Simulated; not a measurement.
Reactions of CH6BrNOSi, SMILES `N[SiH](Br)CO`.

Gas-phase electronic energies from the program, PBE0-D4/def2-TZVP geometries. CBS: MP2 limit from def2 TZ/QZ plus the TZ coupled-cluster correction, frozen cores. This one scheme is used for every species. Functionals use def2-TZVPP. No spin–orbit coupling; open shells (•) take unrestricted orbitals. For Br outer-core shells are correlated without core-valence functions, which leaves a few kJ/mol of doubt a bond. Scalar relativity is left out up to krypton. One conformer a species, not always the lowest.

```tsv
reaction	HF/CBS(def2) (eV)	PBE0-D4 (eV)	CCSD/CBS(def2) (eV)	CCSD(T)/CBS(def2) (eV)
`N[SiH](Br)CO` → `[CH2]` (triplet) + `N[SiH](O)Br`	1.11	2.83	2.60	2.74
`N[SiH](Br)CO` + H₂ → `N[SiH2]CO` + HBr	0.84	1.00	0.98	1.02
`N[SiH](Br)CO` → `[CH2]O`• + `N[SiH]Br`•	2.59	3.52	3.67	3.76
`N[SiH](Br)CO` + `C=O` → `N[SiH](Br)C=O` + CH₃OH	0.03	0.08	0.08	0.09
`N[SiH](Br)CO` + H–F → `N[SiH](Br)CF` + H₂O	-0.06	0.09	0.07	0.10
`N[SiH](Br)CO` → `CO[SiH](N)Br`	-1.41	-1.08	-1.21	-1.18
`N[SiH](Br)CO` + `O=CBF` → `N[SiH](C=O)CO` + `FBBr`	0.42	0.36	0.39	0.38
`N[SiH](Br)CO` + H₂ → `C[SiH](N)Br` + H₂O	-1.52	-1.34	-1.45	-1.40
`N[SiH](Br)CO` → `OCN[SiH2]Br`	0.28	0.44	0.43	0.45
`N[SiH](Br)CO` + HCl → `N[SiH](Cl)Br` + CH₃OH	-1.25	-1.04	-1.09	-1.07
```

Largest T1 diagnostic: 0.016, for `[CH2]O`•.

Wall times of runs on species here (2 to 13 atoms): PBE0-D4/def2-TZVPP single point (22 runs), 0.05 to 7.5 s each on 2 to 4 threads, plus one NVIDIA H100 GPU for one of the runs; PBE0-D4/def2-TZVP vibrational analysis (16 runs), 0.15 s to 3.1 min each on 2 to 4 threads. They ran on various AMD EPYC, Arm Neoverse and Intel Xeon processors (where recorded). Some hosts and some GPUs were shared, and the program was a development build.
